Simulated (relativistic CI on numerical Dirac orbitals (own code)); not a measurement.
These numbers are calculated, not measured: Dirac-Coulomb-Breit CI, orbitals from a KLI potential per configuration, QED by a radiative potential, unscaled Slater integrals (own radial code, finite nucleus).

CI space (outside the closed core [Ar] 3d10): 4s2 4p6 4d10, 4s2 4p6 4d9 4f, 4s2 4p5 4d10 4f, 4s 4p6 4d10 4f, 4s2 4p6 4d9 5s, 4s2 4p6 4d9 5p, 4s2 4p6 4d9 5d, 4s2 4p5 4d10 5s, 4s2 4p6 4d9 5f, 4s2 4p5 4d10 5p, 4s2 4p6 4d9 5g, 4s2 4p6 4d9 6s, 4s2 4p5 4d10 5d, 4s 4p6 4d10 5s, 4s2 4p6 4d9 6p, 4s2 4p5 4d10 5f, 4s2 4p6 4d9 6d, 4p6 4d10 4f2, 4p6 4d9 4f3, 4p5 4d10 4f3, 4p6 4d9 4f2 5s, 4p6 4d9 4f2 5p, 4p6 4d9 4f2 5d. Double excitations out of closed p, d and f shells are left out; levels of such configurations are missing from the list, as are those of other unlisted configurations, and high levels can miss mixing partners. These lack a partner that the ground configuration has and come out too high: 4s2 4p5 4d10 5s, 4s2 4p6 4d9 5f, 4s2 4p5 4d10 5p, 4s2 4p6 4d9 5g, 4s2 4p6 4d9 6s.

At this charge energies of transitions that change n are usually good to better than 1 %, and those within a shell (Δn = 0) to a few per cent.

Outline of the computed level scheme of Hs LXIII. Lowest level of each configuration: 4s2 4p6 4d10 1S_0 at 0.00 eV; 4s2 4p6 4d9 4f 3P°_0 at 356.96 eV; 4s2 4p5 4d10 4f 3D_1 at 829.51 eV; 4s2 4p6 4d9 5s 3D_3 at 1145.99 eV; 4s2 4p6 4d9 5p 3P°_2 at 1251.49 eV.

Some strong electric-dipole decays among the lowest 45 levels: 4s2 4p5 4d10 4f 3G_3 → 4s2 4p6 4d9 4f 3H°_4 (2.8e+13 s⁻¹); 4s2 4p5 4d10 4f 3G_4 → 4s2 4p6 4d9 4f 3H°_5 (2.6e+13 s⁻¹); 4s2 4p6 4d9 5p 1P°_1 → 4s2 4p6 4d10 1S_0 (2.5e+13 s⁻¹); 4s2 4p6 4d9 5p 3D°_1 → 4s2 4p6 4d10 1S_0 (1.7e+13 s⁻¹); 4s2 4p5 4d10 4f 3F_2 → 4s2 4p6 4d9 4f 3F°_2 (1.7e+13 s⁻¹); 4s2 4p5 4d10 4f 3D_3 → 4s2 4p6 4d9 4f 3F°_3 (1.5e+13 s⁻¹); 4s2 4p5 4d10 4f 3D_3 → 4s2 4p6 4d9 4f 3P°_2 (1.4e+13 s⁻¹); 4s2 4p5 4d10 4f 3F_2 → 4s2 4p6 4d9 4f 3G°_3 (1.3e+13 s⁻¹).

LS names give the leading component of a level, which can be under half, so a name can repeat, a term be missing and a line seem to break the LS rules.

The calculation behind this needed 3.7 s of wall time on one thread of Arm Neoverse V2. The host was shared with other jobs.
